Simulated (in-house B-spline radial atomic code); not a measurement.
Spin-orbit splittings of orbital energies (j = l + 1/2 less j = l - 1/2) and ratios of mean radii (lower j over upper j) along the 8-electron series, configuration [He] 2s2 2p4. Computed with a B-spline radial code for spherical atoms: Dirac-Hartree-Fock, average of the configuration, finite nuclei.

```csv
ion,Z,splitting of 2p (eV),radius ratio of 2p
Re67+,75,1528.87,0.89004
Os68+,76,1625.15,0.88671
Ir69+,77,?,?
Pt70+,78,1832.96,0.87983
Au71+,79,1944.97,0.87628
Hg72+,80,2062.69,0.87267
Tl73+,81,?,?
Pb74+,82,2316.38,0.86521
Bi75+,83,2452.89,0.86137
Po76+,84,?,?
At77+,85,2746.78,0.85346
Rn78+,86,2904.75,0.84939
Fr79+,87,3070.6,0.84522
```

Q: Fill in the row of Ir69+.

A: splitting of 2p (eV): 1726.44; radius ratio of 2p: 0.8833.

Q: Fill in the row of Tl73+.

A: splitting of 2p (eV): 2186.41; radius ratio of 2p: 0.86898.

Q: Fill in the row of Po76+.

A: splitting of 2p (eV): 2596.25; radius ratio of 2p: 0.85746.

Q: With what power of Z does the column «splitting of 2p (eV)» change over this range?

A: A fit of the logarithm of its size against log Z from Z = 75 to 87 has slope 4.70. An unscreened hydrogenic electron would give 4 at low Z; screening and relativity both raise the apparent power.

Time and hardware: 13 timed runs behind this took 0.19 to 1.1 s of wall time each (median 0.41 s), on one thread (processor not recorded).
